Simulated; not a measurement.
Values are calculated unless marked as measured or tabulated.
Pa75+, configuration [Ne] 3s2 3p4.

Code: a radial shooting solver on a logarithmic mesh with Libxc functionals. Model: scalar-relativistic Kohn-Sham, r2SCAN, spin-polarised, spherical densities, finite nucleus; open shells are filled with parallel spins first (spin-orbit coupling, left out, can overturn this in heavy ions); meta-GGA in the generalised Kohn-Sham scheme; Fermi nuclear charge, rms radius 5.6995 fm.

Energy parts (hartree):
total: -20023.9910
kinetic: 24439.1731
electron-nucleus: -45917.1608
Hartree: 1672.3621
exchange-correlation: -218.3654

Orbitals (lengths in bohr, moments of r in powers of bohr; <r^-3> diverges for s and p1/2; r(max) is where P^2 peaks; r(90%) holds 90 % of the orbital's charge):
orbital  occ.  eigenvalue (hartree)  <r^-3>    r(max)  r(90%)
1s up       1             -4402.621       -  0.008287  0.0257
1s down     1             -4402.057       -  0.008287  0.0257
2s up       1             -1014.820       -   0.04889  0.0900
2s down     1             -1014.605       -   0.04890  0.0899
2p up       3             -887.4823   46370   0.04156  0.0872
2p down     3             -887.0503   46340   0.04158  0.0872
3s up       1             -404.5954       -    0.1335   0.206
3s down     1             -403.2556       -    0.1335   0.206
3p up       3             -367.7147   13180    0.1342   0.211
3p down     1             -366.3767   13170    0.1342   0.211
3d up       0             -341.4827    1529    0.1075   0.193
3d down     0             -340.3942    1535    0.1072   0.193
4s up       0             -211.9440       -    0.2671   0.375
4s down     0             -211.2107       -    0.2679   0.376

The highest occupied level is 3p down at -9969.6 eV. The electron density at the nucleus is 6.276e+06 e/bohr^3 (large components only). Spin moment in Bohr magnetons: 2.

The run behind this took 0.09 s of wall time on one thread (processor not recorded).
